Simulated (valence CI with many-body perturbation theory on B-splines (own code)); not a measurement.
# Hyperfine factors and g values of Db54+

Calculated by configuration interaction combined with many-body perturbation theory (CI+MBPT): five valence electrons over a frozen Dirac-Fock core [Kr] 4d10, a basis of 7 s, 7 p, 7 d, 7 f, 4 g, 2 h functions for each j, with the one-electron correlation potential Σ1, the two-electron term Σ2, the three-electron term Σ3, Breit, model QED; selected CI, second order for the rest, scaled by the run's own slope (own B-spline code, finite nucleus).

The last digits are not significant, and no measured levels were compared; by estimate large intervals hold to a few tenths of a per cent, small ones and those within an open d or f shell to about a per cent. Among the levels kept, up to 920 cm⁻¹ of a level comes from second order outside the variational space, and about a tenth of that is noise between levels of different J, which matters for small intervals. Only levels of the ground parity were solved; by the run's estimate the other parity begins above the list, which can be wrong where configurations are misplaced. The start configuration was taken from a lighter ion of the sequence.

A/g_I is the dipole constant over the nuclear g factor μ/I (μ in nuclear magnetons, uniformly magnetised nucleus), B/Q the quadrupole constant per barn. Both hold the static response of the core; the bare values leave it out. Large factors of s and p1/2 electrons are usually good to 5 to 10 %; those of open d and f shells near neutrality can be off by tens of per cent, and small factors of p3/2, d and f electrons come from cancelling terms and can be off by a factor of two or in sign, in half-filled shells by more. B is blank for J = 1/2, where it vanishes, and for nearly pure S terms. Energies count from the lowest level.

Levels are named by their leading jj configuration (3d3/2^4 stands for four electrons in 3d with j = 3/2), which in mixed levels can hold well under half, so a name can repeat and another be missing. Letters in brackets count levels of one name in rising energy.

| Level | E (eV) | g | A/g_I (MHz) | A/g_I bare | B/Q (MHz/b) | B/Q bare |
| --- | --- | --- | --- | --- | --- | --- |
| (4f5/2^5) J=5/2 | 0.000 | 0.767 | 22700 | 22000 | -23400 | -21300 |
| (4f5/2^4 4f7/2) J=7/2 [a] | 25.236 | 0.980 | 15400 | 15700 | -19400 | -17700 |
| (4f5/2^4 4f7/2) J=5/2 [a] | 26.849 | 0.907 | 18500 | 18500 | -14000 | -12500 |
| (4f5/2^4 4f7/2) J=3/2 [a] | 27.849 | 0.832 | 22100 | 21900 | -7030 | -6170 |
| (4f5/2^4 4f7/2) J=1/2 | 30.142 | -0.027 | 50900 | 46700 |  |  |
| (4f5/2^4 4f7/2) J=15/2 | 30.929 | 0.987 | 16200 | 16700 | 5730 | 4580 |
| (4f5/2^4 4f7/2) J=9/2 [a] | 32.065 | 1.000 | 15500 | 15900 | -8030 | -7450 |
| (4f5/2^4 4f7/2) J=11/2 [a] | 33.668 | 0.994 | 15900 | 16400 | -665 | -832 |
| (4f5/2^4 4f7/2) J=13/2 | 34.418 | 0.986 | 16300 | 16700 | -1140 | -1390 |
| (4f5/2^4 4f7/2) J=7/2 [b] | 36.463 | 1.051 | 14000 | 14700 | 1620 | 1400 |
| (4f5/2^4 4f7/2) J=9/2 [b] | 39.488 | 1.057 | 14100 | 14900 | 16000 | 14400 |
| (4f5/2^4 4f7/2) J=5/2 [b] | 41.701 | 1.220 | 8730 | 10300 | 4090 | 3530 |
| (4f5/2^4 4f7/2) J=11/2 [b] | 43.214 | 1.083 | 13700 | 14700 | 31000 | 27700 |
| (4f5/2^4 4f7/2) J=3/2 [b] | 44.361 | 1.467 | -439 | 2190 | 13400 | 12000 |
| (4f5/2^3 4f7/2^2) J=9/2 [a] | 54.471 | 1.039 | 13000 | 13500 | -15400 | -14000 |
| (4f5/2^3 4f7/2^2) J=5/2 [a] | 55.776 | 0.915 | 18600 | 18600 | -15600 | -14000 |
| (4f5/2^4 4f7/2) J=7/2 [c] | 56.385 | 1.237 | 8610 | 10400 | 33200 | 29700 |
| (4f5/2^3 4f7/2^2) J=15/2 [a] | 56.838 | 1.051 | 14100 | 14800 | -3260 | -3380 |
| (4f5/2^3 4f7/2^2) J=7/2 [a] | 57.300 | 1.062 | 12000 | 12500 | 218 | 198 |
| (4f5/2^3 4f7/2^2) J=3/2 [a] | 57.351 | 0.770 | 22900 | 22100 | 398 | 252 |
| (4f5/2^3 4f7/2^2) J=11/2 [a] | 57.486 | 1.044 | 13600 | 14200 | -10500 | -9640 |
| (4f5/2^3 4f7/2^2) J=1/2 [a] | 57.839 | 0.182 | 48200 | 45700 |  |  |
| (4f5/2^3 4f7/2^2) J=13/2 [a] | 58.385 | 1.045 | 14000 | 14700 | -7530 | -7020 |
| (4f5/2^3 4f7/2^2) J=17/2 [a] | 58.939 | 1.016 | 14900 | 15400 | 14500 | 12700 |
| (4f5/2^3 4f7/2^2) J=5/2 [b] | 60.565 | 1.160 | 8790 | 9760 | 1490 | 1420 |
| (4f5/2^3 4f7/2^2) J=7/2 [b] | 61.327 | 0.978 | 16900 | 17400 | -2250 | -2050 |
| (4f5/2^3 4f7/2^2) J=9/2 [b] | 61.820 | 1.079 | 12500 | 13300 | 13000 | 11500 |
| (4f5/2^3 4f7/2^2) J=15/2 [b] | 62.644 | 1.002 | 15300 | 15700 | 2810 | 2490 |
| (4f5/2^3 4f7/2^2) J=19/2 | 62.937 | 1.024 | 14800 | 15400 | 22500 | 19900 |
| (4f5/2^3 4f7/2^2) J=21/2 | 62.991 | 1.026 | 14900 | 15600 | 29900 | 26500 |
| (4f5/2^3 4f7/2^2) J=3/2 [b] | 63.093 | 1.586 | -7880 | -5290 | 9540 | 8500 |
| (4f5/2^3 4f7/2^2) J=9/2 [c] | 63.188 | 1.034 | 14400 | 15000 | -740 | -722 |
| (4f5/2^3 4f7/2^2) J=17/2 [b] | 63.811 | 0.995 | 15900 | 16400 | -290 | -248 |
| (4f5/2^3 4f7/2^2) J=11/2 [b] | 63.919 | 1.006 | 15600 | 16200 | -1490 | -1420 |
| (4f5/2^3 4f7/2^2) J=13/2 [b] | 64.042 | 1.000 | 16000 | 16600 | 80.2 | 31.5 |
| (4f5/2^3 4f7/2^2) J=13/2 [c] | 64.794 | 1.010 | 15000 | 15500 | 522 | 469 |
| (4f5/2^3 4f7/2^2) J=9/2 [d] | 65.961 | 1.044 | 14500 | 15200 | 2150 | 1850 |
| (4f5/2^3 4f7/2^2) J=11/2 [c] | 65.966 | 1.123 | 11200 | 12200 | 26100 | 23300 |
| (4f5/2^3 4f7/2^2) J=5/2 [c] | 66.559 | 0.847 | 21200 | 21000 | 11100 | 9900 |
| (4f5/2^3 4f7/2^2) J=15/2 [c] | 67.951 | 1.062 | 13500 | 14300 | 8800 | 7510 |

Timing: the calculation behind this took 5.9 min of wall time on one thread of Intel Xeon at 2.3 GHz. The host was shared, so the time is rough.
